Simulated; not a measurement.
All-electron atom: Ti5+ in [Ne] 3s2 3p5 (the NIST ground configuration). Method: non-relativistic Kohn-Sham, r2SCAN, spin-polarised, spherical densities, point nucleus; open shells are filled with parallel spins first; meta-GGA in the generalised Kohn-Sham scheme; computed with a radial shooting solver on a logarithmic mesh with Libxc functionals.

X-ray form factor f0, the Fourier transform of the density (f0(0) = 17):

| sin(theta)/lambda (1/angstrom) | f0 (electrons) |
|---|---|
| 0.05 | 16.840 |
| 0.1 | 16.377 |
| 0.15 | 15.659 |
| 0.2 | 14.754 |
| 0.25 | 13.740 |
| 0.3 | 12.692 |
| 0.4 | 10.734 |
| 0.5 | 9.174 |
| 0.6 | 8.050 |
| 0.8 | 6.674 |
| 1 | 5.731 |
| 1.25 | 4.635 |
| 1.5 | 3.640 |
| 2 | 2.272 |

Timing: the calculation behind this needed 0.11 s on one thread (processor not recorded).
